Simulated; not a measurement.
Results of a calculation; reference values are marked as such.
Es4+, 95 electrons, occupied as [Rn] 5f8.5 6f0.5 (fractional occupations, a model configuration). Code: a radial shooting solver on a logarithmic mesh with Libxc functionals. Model: scalar-relativistic Kohn-Sham, AM05, spin-unpolarised, spherical densities, point nucleus.

Radial electron density D(r) = 4 pi r^2 rho(r):

```
   r/bohr * D(r) (the largest magnitude, 193, reaches the edge; | marks zero)
0.0007001 |     *
0.0009641 |        *
 0.001328 |            *
 0.001828 |                 *
 0.002518 |                        *
 0.003467 |                               *
 0.004775 |                                     *
 0.006576 |                                         *
 0.009056 |                                        *
  0.01247 |                                     *
  0.01717 |                                    *
  0.02365 |                                           *
  0.03257 |                                                      *
  0.04485 |                                                      *
  0.06177 |                                             *
  0.08507 |                                                 *
   0.1171 |                                                     *
   0.1613 |                                      *
   0.2222 |                                      *
    0.306 |                                    *
   0.4213 |                 *
   0.5802 |             *
   0.7991 |          *
      1.1 |     *
    1.515 |  *
    2.087 |*
    2.874 *
    3.958 *
     5.45 *
    7.506 *
```

D(r) has 4 maxima, at r = 0.00730, 0.0379, 0.107, 0.259 bohr, and minima at 0.0154, 0.0669, 0.186 bohr, inside which lie 1.82, 10.71, 30.16 electrons.

Time and hardware: the run behind this took 0.3 s of wall time on one thread (processor not recorded).
